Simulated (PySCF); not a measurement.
Spinor energies of Po⁸¹⁺ (polonium, charge +81)

Start: [He] 2s1; 2s1/2 filled at m_j = +1/2. Calculated with PySCF 2.14 in an uncontracted even-tempered set (16 s from 76 bohr⁻², ratio 2.4; 13 p from 99 bohr⁻², ratio 2.4; 5 d from 300 bohr⁻², ratio 2.6; 4 f from 460 bohr⁻², ratio 2.6): generalised Hartree-Fock with the X2C-1e Hamiltonian and a Gaussian nucleus; one run each with spin-orbit coupling (SO) switched off, then screened by Boettger's factors.

| spinor shell | electrons | ε, spin-free (eV) | ε, screened SO (eV) | weight of nominal j (screened SO) | rms radius, screened SO (bohr) |
| --- | --- | --- | --- | --- | --- |
| 1s1/2 | 2 | -104816.4 | -104816.4 | 1.000 | 0.0174 |
| 2s1/2 | 1 | -26432.0 | -26432.0 | 1.000 | 0.0675 |

```tsv
quantity	spin-free	screened SO
E (hartree)	-8782.05432	-8782.05432
M_J	1/2	1/2
⟨J²⟩	0.750	0.750
⟨L²⟩	0.000	0.000
⟨S²⟩	0.750	0.750
```

Each row is a mean over spinors that exchange with the open shell spreads.

Breit and QED terms are absent; they matter most for the inner s and p1/2 levels.

Densities and radii are taken from the X2C orbitals without a picture-change correction, which distorts them close to the nucleus.

Without spin-orbit coupling the j labels of p, d and f shells carry no meaning; the spin-free column gives the mean over the occupied spinors of each nl shell.
